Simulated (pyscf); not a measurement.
Single points on ωB97X-D3(BJ)/def2-SVP structures (PySCF, gas phase).

**Question.** HN=Ti(NH₂)–NH₂ + H₃C–CH₂–NH–CH₂–CH₃ → H₃C–CH₂–N(CH₂–CH₃)–Ti(NH₂)(NH₂)–NH₂
Surface: singlet. Broken: H–N. Formed: N–Ti, H–N. Give ΔE‡ and ΔE from ωB97M-D3(BJ)/def2-TZVP, relative to the separated reactants.

**Answer.** ΔE‡ = -41.8 kJ/mol, ΔE = -207.7 kJ/mol. Zero-point energy shifts the barrier by -7.2 kJ/mol. It is an addition across a multiple bond or ene-type step, with an imaginary mode of 1764i cm⁻¹. On the reactant side the descent ends in an adduct with a N–Ti contact, 169.1 kJ/mol under the separated species and 112.3 kJ/mol under the saddle at ωB97X-D3(BJ)/def2-TZVP. At ωB97M-D3(BJ) the saddle lies under the separated reactants, which points to a path from their complex (located at ωB97X-D3(BJ) alone). What is counted as formed (N–Ti) is already present as a longer contact in the reactant adduct; forming that adduct is a step of its own. At the saddle there is also a short H–Ti contact that neither side keeps. At ωB97X-D3(BJ)/def2-TZVP the barrier from the zero used here is -56.8 kJ/mol. H₃C–CH₂–NH–CH₂–CH₃ lies 28.0 kJ/mol over its isomer H₃C–CH(CH₃)–CH₂–NH₂ (electronic energy, ωB97M-D3(BJ)/def2-TZVP). This is the saddle that the search found; another between the same sides may lie lower.
